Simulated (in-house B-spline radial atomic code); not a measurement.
Orbital energies and mean radii along the 48-electron series, configuration [Kr] 4d10 4f2. The effective charge is n√(-2ε), a non-relativistic measure. Computed with a radial B-spline atomic code at the basis-set limit: non-relativistic Hartree-Fock, average of the configuration, point nuclei.

For ions that NIST doesn't list, the configuration is carried over from the isoelectronic series.

This level leaves out relativity, spin-orbit splitting included, which matters for heavy ions.

```json
{"ion": "Md53+", "Z": "101", "energy of 4p (Eh)": "-134.15", "mean radius of 4p (bohr)": "0.29777", "energy of 3p (Eh)": "-292.89", "mean radius of 3p (bohr)": "0.14423", "energy of 2p (Eh)": "-875.44", "mean radius of 2p (bohr)": "0.052579", "energy of 3s (Eh)": "-304.82", "mean radius of 3s (bohr)": "0.15244", "effective charge of 4p": "65.52"}
{"ion": "No54+", "Z": "102", "energy of 4p (Eh)": "-138.35", "mean radius of 4p (bohr)": "0.29393", "energy of 3p (Eh)": "-301.03", "mean radius of 3p (bohr)": "0.1426", "energy of 2p (Eh)": "-896.26", "mean radius of 2p (bohr)": "0.052034", "energy of 3s (Eh)": "-313.1", "mean radius of 3s (bohr)": "0.15075", "effective charge of 4p": "66.538"}
{"ion": "Lr55+", "Z": "103", "energy of 4p (Eh)": "-142.61", "mean radius of 4p (bohr)": "0.29019", "energy of 3p (Eh)": "-309.27", "mean radius of 3p (bohr)": "0.141", "energy of 2p (Eh)": "-917.33", "mean radius of 2p (bohr)": "0.051501", "energy of 3s (Eh)": "-321.5", "mean radius of 3s (bohr)": "0.1491", "effective charge of 4p": "67.555"}
{"ion": "Rf56+", "Z": "104", "energy of 4p (Eh)": "-146.94", "mean radius of 4p (bohr)": "0.28654", "energy of 3p (Eh)": "-317.63", "mean radius of 3p (bohr)": "0.13944", "energy of 2p (Eh)": "-938.66", "mean radius of 2p (bohr)": "0.050978", "energy of 3s (Eh)": "-330.01", "mean radius of 3s (bohr)": "0.14748", "effective charge of 4p": "68.571"}
{"ion": "Db57+", "Z": "105", "energy of 4p (Eh)": "?", "mean radius of 4p (bohr)": "?", "energy of 3p (Eh)": "?", "mean radius of 3p (bohr)": "?", "energy of 2p (Eh)": "?", "mean radius of 2p (bohr)": "?", "energy of 3s (Eh)": "?", "mean radius of 3s (bohr)": "?", "effective charge of 4p": "?"}
{"ion": "Sg58+", "Z": "106", "energy of 4p (Eh)": "-155.77", "mean radius of 4p (bohr)": "0.27951", "energy of 3p (Eh)": "-334.68", "mean radius of 3p (bohr)": "0.13641", "energy of 2p (Eh)": "-982.06", "mean radius of 2p (bohr)": "0.049964", "energy of 3s (Eh)": "-347.36", "mean radius of 3s (bohr)": "0.14435", "effective charge of 4p": "70.603"}
{"ion": "Bh59+", "Z": "107", "energy of 4p (Eh)": "?", "mean radius of 4p (bohr)": "?", "energy of 3p (Eh)": "?", "mean radius of 3p (bohr)": "?", "energy of 2p (Eh)": "?", "mean radius of 2p (bohr)": "?", "energy of 3s (Eh)": "?", "mean radius of 3s (bohr)": "?", "effective charge of 4p": "?"}
{"ion": "Hs60+", "Z": "108", "energy of 4p (Eh)": "-164.86", "mean radius of 4p (bohr)": "0.27283", "energy of 3p (Eh)": "-352.18", "mean radius of 3p (bohr)": "0.13352", "energy of 2p (Eh)": "-1026.46", "mean radius of 2p (bohr)": "0.048989", "energy of 3s (Eh)": "-365.16", "mean radius of 3s (bohr)": "0.14135", "effective charge of 4p": "72.633"}
{"ion": "Mt61+", "Z": "109", "energy of 4p (Eh)": "-169.5", "mean radius of 4p (bohr)": "0.2696", "energy of 3p (Eh)": "-361.09", "mean radius of 3p (bohr)": "0.13211", "energy of 2p (Eh)": "-1049.03", "mean radius of 2p (bohr)": "0.048516", "energy of 3s (Eh)": "-374.23", "mean radius of 3s (bohr)": "0.13989", "effective charge of 4p": "73.648"}
{"ion": "Ds62+", "Z": "110", "energy of 4p (Eh)": "?", "mean radius of 4p (bohr)": "?", "energy of 3p (Eh)": "?", "mean radius of 3p (bohr)": "?", "energy of 2p (Eh)": "?", "mean radius of 2p (bohr)": "?", "energy of 3s (Eh)": "?", "mean radius of 3s (bohr)": "?", "effective charge of 4p": "?"}
{"ion": "Rg63+", "Z": "111", "energy of 4p (Eh)": "-178.96", "mean radius of 4p (bohr)": "0.26338", "energy of 3p (Eh)": "-379.26", "mean radius of 3p (bohr)": "0.12939", "energy of 2p (Eh)": "-1094.94", "mean radius of 2p (bohr)": "0.047596", "energy of 3s (Eh)": "-392.7", "mean radius of 3s (bohr)": "0.13707", "effective charge of 4p": "75.676"}
{"ion": "Cn64+", "Z": "112", "energy of 4p (Eh)": "-183.79", "mean radius of 4p (bohr)": "0.26038", "energy of 3p (Eh)": "-388.51", "mean radius of 3p (bohr)": "0.12807", "energy of 2p (Eh)": "-1118.26", "mean radius of 2p (bohr)": "0.047149", "energy of 3s (Eh)": "-402.1", "mean radius of 3s (bohr)": "0.1357", "effective charge of 4p": "76.689"}
```

Question: Fill in the row of Db57+.

Answer: energy of 4p (Eh): -151.33; mean radius of 4p (bohr): 0.28298; energy of 3p (Eh): -326.1; mean radius of 3p (bohr): 0.13791; energy of 2p (Eh): -960.23; mean radius of 2p (bohr): 0.050466; energy of 3s (Eh): -338.63; mean radius of 3s (bohr): 0.1459; effective charge of 4p: 69.587.

Question: Fill in the row of Bh59+.

Answer: energy of 4p (Eh): -160.29; mean radius of 4p (bohr): 0.27613; energy of 3p (Eh): -343.37; mean radius of 3p (bohr): 0.13495; energy of 2p (Eh): -1004.13; mean radius of 2p (bohr): 0.049472; energy of 3s (Eh): -356.21; mean radius of 3s (bohr): 0.14283; effective charge of 4p: 71.618.

Question: Fill in the row of Ds62+.

Answer: energy of 4p (Eh): -174.2; mean radius of 4p (bohr): 0.26646; energy of 3p (Eh): -370.12; mean radius of 3p (bohr): 0.13074; energy of 2p (Eh): -1071.86; mean radius of 2p (bohr): 0.048051; energy of 3s (Eh): -383.41; mean radius of 3s (bohr): 0.13846; effective charge of 4p: 74.662.

Question: How does the screening of 4p change?

Answer: Z less the effective charge goes from 35.48 at Z = 101 to 35.31 at Z = 112.

Cost: 12 timed runs behind this took 0.05 to 0.09 s of wall time each (median 0.08 s), on one thread (processor not recorded).
